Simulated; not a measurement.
The numbers below are computed, except where a source is named.
The magnesium ion Mg3+, configuration [He] 2s2 2p5. Code: a radial shooting solver on a logarithmic mesh with Libxc functionals. Model: non-relativistic Kohn-Sham, SCAN, spin-unpolarised, spherical densities, point nucleus; meta-GGA in the generalised Kohn-Sham scheme.

Normalised radial functions P(r) = r R(r), r in bohr:

r	1s	2s	2p
0.004173	0.3187	0.0837	0.0010
0.005656	0.4244	0.1114	0.0017
0.007665	0.5614	0.1473	0.0032
0.01031	0.7313	0.1918	0.0056
0.01397	0.9487	0.2484	0.0101
0.01893	1.2116	0.3164	0.0181
0.02565	1.5154	0.3937	0.0319
0.03449	1.8338	0.4720	0.0548
0.04674	2.1488	0.5426	0.0937
0.06335	2.3932	0.5809	0.1565
0.08585	2.4899	0.5541	0.2535
0.1154	2.3714	0.4281	0.3897
0.1564	2.0016	0.1665	0.5748
0.212	1.4374	-0.2297	0.7963
0.2873	0.8332	-0.6956	1.0161
0.3863	0.3736	-1.0875	1.1674
0.5236	0.1152	-1.2670	1.1862
0.7096	0.0216	-1.1411	1.0283
0.9616	0.0021	-0.7851	0.7324
1.293	0.0001	-0.4008	0.4131
1.752	0.0000	-0.1346	0.1651
2.375	0.0000	-0.0265	0.0424

1s: eigenvalue -1323.9 eV, 0 radial nodes, <r> = 0.131 bohr, 90 % of the charge inside 0.234 bohr. 2s: eigenvalue -131.79 eV, 1 radial node at r = 0.180 bohr, <r> = 0.671 bohr, 90 % of the charge inside 1.06 bohr. 2p: eigenvalue -97.496 eV, 0 radial nodes, <r> = 0.641 bohr, 90 % of the charge inside 1.07 bohr.

The run behind this took 0.03 s of wall time on one thread (processor not recorded).
